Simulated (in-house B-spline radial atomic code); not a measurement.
# RPA and G0W0 on wB97X: Mt IV (Mt3+)

Configuration [Rn] 5f14 6d5 7s1, highest spin, mean-field start wB97X. Computed with an all-electron radial atomic-structure program (B-spline basis): all electrons, scalar-relativistic (spin-free one-electron X2C), finite nucleus, each spin shell either full or empty, empty states to l = 9 with an (l + 1/2)⁻⁴ tail; G0W0 by contour deformation at full frequency.

The configuration is carried over from the isoelectronic series.

Without the two-electron picture change, the correlation of inner shells comes somewhat too large for so heavy an element.

RPA overbinds a lone outer s electron by self-correlation, and G0W0 tends to as well.

Command:
```bash
python run_gw.py task.json out
```
Settings (radii: box in bohr, nucleus in fm):
```
Z                        109
electrons                106
configuration            [Rn] 5f14 6d5 7s1
hamiltonian              x2c
method                   wb97x
lmax                     9
rms_radius               6.01962
spin_polarised           True
box_radius               14.14
intervals                67
ion_configuration        [Rn] 5f14 6d5
```

Run time, properties included: 26 s on 1 thread of Arm Neoverse V1, with other jobs on the host.

Energies (hartree):

| term | value |
| --- | --- |
| mean-field total | -43685.72287 |
| Hartree-Fock functional on these orbitals | -43669.13909 |
| direct second order | -11.424 |
| second-order exchange | 2.7622 |
| SOSEX correction | 2.6297 |

Task: What is the RPA correlation energy, and what remains with SOSEX?

Result: RPA gives -10.154 hartree (-2.61 eV per electron); RPA + SOSEX gives -7.5247, and the second-order doubles -8.6613 hartree (no singles). RPA lacks exchange-type terms and so overcorrelates at short range.

Quasi-particle levels (eV):

```tsv
level	occupied	mean field	Σx - vxc	Σc	QP weight	G0W0
7s up	yes	-38.74	-0.88	?	?	?
6d up	yes	-41.01	-2.31	-0.49	0.960	-43.80
6p down	yes	-86.86	-3.71	-0.05	0.942	-90.62
5f down	yes	-87.49	-7.78	2.94	0.923	-92.33
6d down	no	-28.418	4.06	-3.15	0.959	-27.503
```

G0W0 = mean field + (Σx - vxc) + Σc, with Σc (partial-wave tail included) taken at the quasi-particle energy. Only the outer levels were computed.

Task: Where does G0W0 put 7s up?

Result: At -41.04 eV, with Σc = -1.42 eV and a quasi-particle weight of 0.971.

Task: What does it cost to remove one electron (to [Rn] 5f14 6d5) by differences of total energies, each species on its own start (correlation terms add to the Hartree-Fock functional)?

Result: wB97X 39.56 eV, Hartree-Fock functional 39.26 eV, + RPA 40.80 eV, + RPA + SOSEX 40.30 eV, + second order 41.21 eV.
